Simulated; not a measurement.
Series ScX3: PBE-D4/def2-SVP single points on relaxed structures, gas phase. Binding counts from free atoms in the multiplicity of their measured ground term, without zero-point energy. The structures are stationary points that may keep the symmetry of their start.

```json
{"species": "ScBr3", "atoms": "4", "state": "singlet", "geometry": "PBE0-D4/def2-SVP", "HOMO (eV)": "-7.16", "LUMO (eV)": "-4.10", "gap (eV)": "3.06", "binding per atom (eV)": "3.49", "point group (within 0.1 Å)": "D3h"}
{"species": "ScCl3", "atoms": "4", "state": "singlet", "geometry": "B3LYP-D4/def2-SVP", "HOMO (eV)": "-7.62", "LUMO (eV)": "-4.03", "gap (eV)": "3.58", "binding per atom (eV)": "3.92", "point group (within 0.1 Å)": "D3h"}
```

Problem. Estimate the rows for ScMe3 (C3H9Sc) (singlet, PBE0-D4/def2-SVP geometry).

Solution. 
```
       species  atoms    state          geometry  HOMO (eV)  LUMO (eV)  gap (eV)  binding per atom (eV)  point group (within 0.1 Å)
ScMe3 (C3H9Sc)     13  singlet  PBE0-D4/def2-SVP      -5.30      -2.66      2.63                   3.78                           –
```

The gap (eV) runs from 2.63 (ScMe3) to 3.58 (ScCl3).

Run times: 9 of the runs behind this (inputs of 4 to 13 atoms) took 0.75 to 28 s of wall time each (median 6.5 s), on 2 to 4 threads of various AMD EPYC and Intel Xeon processors. The hosts were shared, so the times are rough. The program was a development build.
